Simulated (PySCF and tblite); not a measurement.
Results of a calculation; reference values are marked as such.
4 regioisomers of C₅H₅NS₂:

| isomer | SMILES |
| --- | --- |
| A | [CH2:1]=[CH:2][c:3]1[n:4][s:5][cH:6][c:7]1[SH:8] |
| B | [CH2:1]=[CH:2][c:3]1[s:4][n:5][cH:6][c:7]1[SH:8] |
| C | [CH2:1]=[CH:2][c:3]1[cH:4][n:5][s:6][c:7]1[SH:8] |
| D | [CH2:1]=[CH:2][c:3]1[cH:4][c:5]([SH:6])[s:7][n:8]1 |

Each isomer is a Boltzmann average at 298.15 K over at most 4 conformers: GFN2-xTB geometries, energies PBE0/pcSseg-1 (D3(BJ) added where defined), GFN2-xTB thermal terms. Programs: PySCF with density fitting and tblite.

(1) Rank the isomers by free energy at 298.15 K.

The minima are those of GFN2-xTB; planar forms about aryl–S or allylic bonds may be saddles in DFT.

Results:

(1) 
```json
{"isomer": "D", "ΔG (kcal/mol)": "0.0", "ΔE, lowest conformer": "0.0", "conformers": "4", "largest weight %": "47", "rms dipole (D)": "1.94"}
{"isomer": "B", "ΔG (kcal/mol)": "0.8", "ΔE, lowest conformer": "0.7", "conformers": "3", "largest weight %": "58", "rms dipole (D)": "1.93"}
{"isomer": "A", "ΔG (kcal/mol)": "0.9", "ΔE, lowest conformer": "0.9", "conformers": "4", "largest weight %": "49", "rms dipole (D)": "1.83"}
{"isomer": "C", "ΔG (kcal/mol)": "1.4", "ΔE, lowest conformer": "1.3", "conformers": "4", "largest weight %": "51", "rms dipole (D)": "2.07"}
```

Time and hardware: the calculation behind this (13 atoms in its input) took 25 min of wall time on one thread of Intel Xeon at 2.5 GHz, with a peak memory of 0.91 GiB. The host was shared, so the time is rough.
